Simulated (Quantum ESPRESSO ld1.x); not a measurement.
All-electron atom: Fm3+ in [Rn] 5f10 6f1 (not the ground configuration). Calculated with ld1.x of Quantum ESPRESSO 7.5: Dirac Kohn-Sham, BP86, spin-unpolarised, spherical densities, point nucleus; open shells are shared between the two j in proportion to 2j + 1.

Normalised radial functions P(r) = r R(r) (large component), r in bohr:

| r | 6p1/2 |
|---|---|
| 0.0008176 | 0.0164 |
| 0.001135 | 0.0214 |
| 0.001563 | 0.0281 |
| 0.00217 | 0.0374 |
| 0.003012 | 0.0505 |
| 0.004148 | 0.0680 |
| 0.005758 | 0.0921 |
| 0.007993 | 0.1232 |
| 0.01101 | 0.1581 |
| 0.01528 | 0.1911 |
| 0.02121 | 0.2033 |
| 0.02921 | 0.1673 |
| 0.04055 | 0.0535 |
| 0.05629 | -0.1268 |
| 0.07752 | -0.2687 |
| 0.1076 | -0.2053 |
| 0.1494 | 0.1208 |
| 0.2057 | 0.3838 |
| 0.2856 | 0.1435 |
| 0.3965 | -0.4292 |
| 0.546 | -0.4749 |
| 0.7579 | 0.2687 |
| 1.052 | 0.9571 |
| 1.449 | 0.9399 |
| 2.011 | 0.4914 |
| 2.792 | 0.1373 |
| 3.845 | 0.0193 |
| 5.338 | 0.0010 |
| 7.41 | 0.0000 |
| 10.2 | 0.0000 |
| 14.17 | 0.0000 |

6p1/2: eigenvalue -73.726 eV, 4 radial nodes at r = 0.0451, 0.135, 0.310, 0.687 bohr, <r> = 1.35 bohr, 90 % of the charge inside 1.92 bohr.

The run behind this took 0.89 s (wall time) on one thread (processor not recorded).
